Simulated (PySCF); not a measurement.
A mixed set of molecules. Theory: TDDFT PBE0/def2-SVPD, vertical, gas phase, core orbitals frozen in the response in PySCF 2.14.0, density-fitted response routines. Geometries: GFN2-xTB; one conformer of each isolated species. Triplets are in the Tamm–Dancoff approximation.

Question: Rank by computed LUMO energy, lowest first.
A. `C=N[C@@]12CCC[C@@H]1C2`
B. `C1C(/C=C/[C@H]2CN2)C1`
C. `Clc1sc(C(F)F)cc1`
D. `C=CCC(=C)/C=N/C`
E. `FC[C@@H]1CC[C@@H]2O[C@H]12`

Answer: C (-1.45 eV), D (-1.18 eV), A (-0.15 eV), B (0.44 eV), E (0.72 eV).

```tsv
SMILES	LUMO (eV)	HOMO (eV)	α (au)	f (S1)	gap (eV)	T1 (eV)	S1 mainly
FC(F)c1ccc(Cl)s1	-1.45	-7.26	90.9	0.199	5.81	3.39	H→L (96%)
C=CCC(=C)/C=N/C	-1.18	-7.11	97.8	0.000	5.93	3.33	H-1→L (68%)
C=N[C@@]12CCC[C@@H]1C2	-0.15	-6.91	86.6	0.003	6.76	4.04	H→L (90%)
C(=C\[C@H]1CN1)/C1CC1	0.44	-6.43	93.1	0.315	6.87	4.11	H→L (65%)
FC[C@@H]1CC[C@@H]2O[C@H]12	0.72	-7.82	69.2	0.006	8.53	7.31	H→L (95%)
```

H and L stand for HOMO and LUMO.

Cost: 5 timed runs behind this (TDDFT PBE0/def2-SVPD; inputs of 12 to 19 atoms) took 23 s to 2.2 min of wall time each (median 51 s), on one thread of various AMD EPYC, Arm Neoverse and Intel Xeon processors (where recorded). Some hosts were shared, so the times are rough.
